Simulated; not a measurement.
Mulliken charges of C3H3F3O (`FC[C@@]1(F)O[C@H]1F`) from PBE/def2-TZVPP (PBE0-D4/def2-TZVP geometry).

```tsv
atom	x (Å)	y (Å)	z (Å)	charge (e)
F1	-1.860	0.025	1.084	-0.186
C2	-1.109	0.560	0.068	0.068
C3	-0.031	-0.401	-0.325	0.210
F4	-0.517	-1.575	-0.766	-0.152
O5	1.010	0.122	-1.103	-0.223
C6	1.332	-0.360	0.169	0.178
F7	1.706	0.578	1.055	-0.155
H8	-0.658	1.495	0.403	0.083
H9	-1.758	0.744	-0.794	0.080
H10	1.967	-1.239	0.212	0.096
```

Q: By hand: the dipole of these point charges (1 e Å = 4.8032 D).

A: Σ q r = (0.084, 0.072, -0.046) e Å, of length 0.120 e Å = 0.58 D.

Q: How does the dipole of the full density compare? (Estimate.)

A: Computed: (0.099, 0.065, -0.049) e Å, 0.62 D; the point charges give 0.94 times that, at 7° from its direction.

Point charges leave out the atoms' own dipoles, such as those of lone pairs, and Mulliken's split depends on the basis, so the close match here is no proof of good charges.

Wall-clock times of runs on this molecule (10 atoms): PBE0-D4/def2-TZVPP single point, 8.1 s; PBE0-D4/def2-TZVP relaxation, 58 s; PBE0-D4/def2-TZVP vibrational analysis, 6.1 min. They ran on 4 threads of Intel Xeon at 2.5 GHz. The hosts were shared with other jobs. The program was a development build.
